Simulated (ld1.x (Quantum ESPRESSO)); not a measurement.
Plane-wave convergence, ultrasoft potential for Tl (Z = 81)

| Quantity | Value |
| --- | --- |
| Element | thallium (Tl) |
| Generator | ld1.x (Quantum ESPRESSO) 7.5 |
| Type | ultrasoft |
| Functional | PBE |
| Relativity | scalar-relativistic |
| Frozen core | [Xe] 4f14 |
| Valence charge | 13 |
| Reference configuration | 5d10 6s2 6p1 |
| Partial waves | 6s (bound): rcut 1.95, rcutus 2.30 bohr; 6s channel at 3.3 Ry: rcut 1.95, rcutus 2.30 bohr; 6p (bound): rcut 2.60, rcutus 3.35 bohr; 6p channel at 0.5 Ry: rcut 2.60, rcutus 3.35 bohr; 5d (bound): rcut 1.40, rcutus 1.55 bohr; 5d channel at -0.7 Ry: rcut 1.40, rcutus 1.55 bohr; 5f channel at 0.45 Ry: rcut 3.25, rcutus 3.50 bohr; 5f channel at 3.1 Ry: rcut 3.25, rcutus 3.50 bohr |
| Local potential | all-electron potential smoothed inside 2.80 bohr (lloc = -2) |
| Core correction | none |
| Augmentation charge | PSQ, radius 1.05 bohr |

The pseudo-atom Hamiltonian at the reference potential is diagonalised in spherical Bessel functions j_l(qr) that vanish at 20 bohr, with q² up to the cutoff. All-electron valence levels (Ry): 6s -0.7016, 6p -0.1742, 5d -1.1382.

Question: How do the lowest levels (Ry) of each channel move with the cutoff, and are there ghosts?

Answer:

```csv
cutoff (Ry),s #1,s #2,p #1,p #2,d #1,d #2,f #1,f #2,Σ f·Δε (mRy)
8,-0.7014,-0.0332,-0.1742,0.0236,-0.0471,0.0563,0.0972,0.2186,10912.5
12,-0.7015,-0.0332,-0.1742,0.0236,-0.2751,0.0473,0.0972,0.2186,8632.3
18,-0.7016,-0.0332,-0.1742,0.0236,-0.6878,0.0440,0.0972,0.2186,4504.1
21,-0.7016,-0.0332,-0.1742,0.0236,-0.8405,0.0434,0.0972,0.2186,2977.4
30,-0.7016,-0.0332,-0.1742,0.0236,-1.0722,0.0426,0.0972,0.2186,660.7
40,-0.7016,-0.0332,-0.1742,0.0236,-1.1347,0.0425,0.0972,0.2186,35.8
50,-0.7016,-0.0332,-0.1742,0.0236,-1.1374,0.0425,0.0972,0.2186,8.2
60,-0.7016,-0.0332,-0.1742,0.0236,-1.1376,0.0425,0.0972,0.2186,6.4
70,-0.7016,-0.0332,-0.1742,0.0236,-1.1380,0.0425,0.0972,0.2186,2.4
90,-0.7016,-0.0332,-0.1742,0.0236,-1.1382,0.0425,0.0972,0.2186,0.9
110,-0.7016,-0.0332,-0.1742,0.0236,-1.1382,0.0425,0.0972,0.2186,0.5
400,-0.7016,-0.0332,-0.1742,0.0236,-1.1382,0.0425,0.0972,0.2186,0.0
```

Result: no extra level below or beside the all-electron valence levels (s, p, d, f tested); 10 mRy is reached at 50 Ry and 1 mRy at 90 Ry.

Test run stopped at test 4 of 7 (negative rho).

Timing: the run behind this took 2.3 s (wall time) on one thread (processor not recorded).
